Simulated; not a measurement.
Species: Ds I. Configuration: [Rn] 5f14 6d9 7s1 (a chosen configuration; the ground configuration is not known). Calculated with a radial shooting solver on a logarithmic mesh with Libxc functionals: Dirac Kohn-Sham, AM05, spin-unpolarised, spherical densities, point nucleus; open shells fill j = l - 1/2 first.

Spin-orbit splittings of the eigenvalues, e(l+1/2) - e(l-1/2), with zeta = 2 splitting/(2l+1) and mean radii in bohr:

| shell | occ. | splitting (eV) | zeta (eV) | <r> j=l-1/2 | <r> j=l+1/2 |
|---|---|---|---|---|---|
| 2p | 6 | 9821 | 6548 | 0.03249 | 0.04558 |
| 3p | 6 | 2366 | 1577 | 0.1020 | 0.1253 |
| 3d | 10 | 411.5 | 164.6 | 0.1069 | 0.1133 |
| 4p | 6 | 669.1 | 446.1 | 0.2322 | 0.2752 |
| 4d | 10 | 109.5 | 43.81 | 0.2668 | 0.2783 |
| 4f | 14 | 31.97 | 9.135 | 0.2578 | 0.2632 |
| 5p | 6 | 189.2 | 126.1 | 0.4784 | 0.5642 |
| 5d | 10 | 26.87 | 10.75 | 0.5998 | 0.6260 |
| 5f | 14 | 5.360 | 1.531 | 0.7455 | 0.7643 |
| 6p | 6 | 36.86 | 24.57 | 1.051 | 1.299 |
| 6d | 9 | 2.415 | 0.9659 | 1.839 | 2.033 |

The calculation behind this took 0.31 s of wall time on one thread (processor not recorded).
